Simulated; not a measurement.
Results of a calculation; reference values are marked as such.
Species: the fluorine ion F4+. Configuration: [He] 2p1 3d2 (not the ground configuration).

Code: a radial shooting solver on a logarithmic mesh with Libxc functionals. Model: Dirac Kohn-Sham, AM05, spin-unpolarised, spherical densities, point nucleus; open shells are shared between the two j in proportion to 2j + 1.

Energy parts (hartree):
| part | energy |
|---|---|
| total | -84.97494 |
| kinetic | 84.93652 |
| electron-nucleus | -183.43779 |
| Hartree | 19.72128 |
| exchange-correlation | -6.19496 |

Orbitals (lengths in bohr, moments of r in powers of bohr; <r^-3> diverges for s and p1/2; r(max) is where P^2 peaks):
orbital      occ.  eigenvalue (hartree)  r(max)  <r^-3>  small-component weight
1s1/2           2             -29.94470  0.1144       -                9.93e-04
2p1/2    0.333333              -4.45805  0.5592       -                1.68e-04
2p3/2    0.666667              -4.45287  0.5600   16.17                1.68e-04
3d3/2         0.8              -1.38543   1.528  0.5347                5.12e-05
3d5/2         1.2              -1.38520   1.529  0.5339                5.12e-05

The highest occupied level is 3d5/2 at -37.693 eV. Summed over all electrons, <r^2> = 8.305 bohr^2, which gives a Langevin (diamagnetic) susceptibility term of -6.58 x 10^-6 cm^3/mol. The density falls to 0.001 e/bohr^3 at r = 3.32 bohr.

Run on one thread of a shared host, so times are rough (Arm Neoverse N1): 0.08 s of CPU time, 0.08 s wall, 13 iterations on 2476 mesh points.
